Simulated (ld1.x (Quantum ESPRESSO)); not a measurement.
## Plane-wave convergence, TM potential for protactinium (Pa)

* Element: protactinium
* Generator: ld1.x (Quantum ESPRESSO) 7.5
* Type: norm-conserving Troullier–Martins (Kleinman–Bylander form)
* Functional: LDA (PZ)
* Relativity: scalar-relativistic
* Frozen core: [Xe] 4f14 5d10 6s2
* Valence charge: 11
* Reference configuration: 5f2 6p6 6d1 7s2 7p0
* Partial waves: 7s (bound): rc 3.60 bohr; 6p (bound): rc 3.30 bohr; 5f (bound): rc 1.45 bohr; 6d (bound): rc 2.55 bohr
* Local potential: the d channel
* Core correction: none

The pseudo-atom Hamiltonian at the reference potential is diagonalised in spherical Bessel functions j_l(qr) that vanish at 20 bohr, with q² up to the cutoff. All-electron valence levels (Ry): 7s -0.3179, 6p -1.6556, 7p -0.0911, 5f -0.1834, 6d -0.1842.

Task: How do the lowest levels (Ry) of each channel move with the cutoff, and are there ghosts?

Result:

| cutoff (Ry) | s #1 | s #2 | p #1 | p #2 | f #1 | d #1 | d #2 | Σ f·Δε (mRy) |
| --- | --- | --- | --- | --- | --- | --- | --- | --- |
| 8 | -0.3176 | -0.2859 | -1.6488 | -0.0932 | 0.0948 | -0.1822 | 0.0502 | 599.5 |
| 12 | -0.3178 | -0.2890 | -1.6553 | -0.0949 | 0.0948 | -0.1837 | 0.0501 | 558.4 |
| 18 | -0.3179 | -0.2940 | -1.6555 | -0.0949 | 0.0947 | -0.1841 | 0.0500 | 556.7 |
| 25 | -0.3179 | -0.2942 | -1.6556 | -0.0949 | 0.0946 | -0.1842 | 0.0500 | 556.0 |
| 35 | -0.3179 | -0.2943 | -1.6556 | -0.0949 | 0.0944 | -0.1842 | 0.0500 | 555.4 |
| 45 | -0.3179 | -0.2943 | -1.6556 | -0.0949 | 0.0926 | -0.1842 | 0.0500 | 551.9 |
| 55 | -0.3179 | -0.2944 | -1.6556 | -0.0949 | 0.0213 | -0.1842 | 0.0500 | 409.3 |
| 70 | -0.3179 | -0.2944 | -1.6556 | -0.0949 | -0.1216 | -0.1842 | 0.0500 | 123.6 |
| 90 | -0.3179 | -0.2944 | -1.6556 | -0.0949 | -0.1749 | -0.1842 | 0.0500 | 16.9 |
| 110 | -0.3179 | -0.2944 | -1.6556 | -0.0949 | -0.1829 | -0.1842 | 0.0500 | 0.9 |
| 140 | -0.3179 | -0.2944 | -1.6556 | -0.0949 | -0.1833 | -0.1842 | 0.0500 | 0.1 |
| 400 | -0.3179 | -0.2944 | -1.6556 | -0.0949 | -0.1834 | -0.1842 | 0.0500 | 0.0 |

Result: ghost state, extra bound levels that the all-electron valence spectrum of the same l lacks: s at -4.0 eV (a true bound ghost makes a file unfit for plane-wave use); 10 mRy is reached at 100 Ry and 1 mRy at 110 Ry.

6 of 9 tests not solved or not reliable.

The run behind this took 5.8 s of wall time on one thread (processor not recorded).
